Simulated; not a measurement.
The numbers below are computed, except where a source is named.
Species: Au51+. Configuration: [Ar] 3d9 4s1 (not the ground configuration). Level of theory: scalar-relativistic Kohn-Sham, r2SCAN, spin-polarised, spherical densities, finite nucleus; open shells are filled with parallel spins first (spin-orbit coupling, left out, can overturn this in heavy ions); meta-GGA in the generalised Kohn-Sham scheme; Fermi nuclear charge, rms radius 5.4371 fm (a radial shooting solver on a logarithmic mesh with Libxc functionals).

Normalised radial functions P(r) = r R(r), r in bohr:

r           3p up
0.001021   0.0125
0.001151   0.0153
0.001298   0.0186
0.001463   0.0227
0.001637   0.0273
0.001845   0.0332
0.002081   0.0405
0.002346   0.0493
0.002645   0.0600
0.002958   0.0720
0.003336   0.0875
0.003761   0.1062
0.00424    0.1288
0.004743   0.1539
0.005348   0.1859
0.006029   0.2240
0.006798   0.2692
0.007665   0.3225
0.008573   0.3803
0.009666   0.4518
0.0109     0.5339
0.01229    0.6270
0.01385    0.7311
0.0155     0.8374
0.01747    0.9595
0.0197     1.0870
0.02221    1.2153
0.02504    1.3375
0.02801    1.4382
0.03158    1.5212
0.03561    1.5652
0.04015    1.5554
0.04527    1.4761
0.05063    1.3269
0.05709    1.0764
0.06437    0.7280
0.07258    0.2868
0.08183   -0.2304
0.09153   -0.7550
0.1032    -1.3214
0.1164    -1.8413
0.1312    -2.2599
0.1479    -2.5290
0.1654    -2.6172
0.1865    -2.5302
0.2103    -2.2760
0.2371    -1.9006
0.2652    -1.4963
0.2991    -1.0670
0.3372    -0.6938
0.3802    -0.4075
0.4286    -0.2143
0.4794    -0.1053
0.5406    -0.0430
0.6095    -0.0150
0.6872    -0.0044
0.7748    -0.0011
0.8667    -0.0002
0.9771    0.0000
1.102     0.0000

3p up: eigenvalue -5495.4 eV, 1 radial node at r = 0.0777 bohr, <r> = 0.179 bohr, 90 % of the charge inside 0.267 bohr.

The calculation behind this needed 0.11 s (wall time) on one thread (processor not recorded).
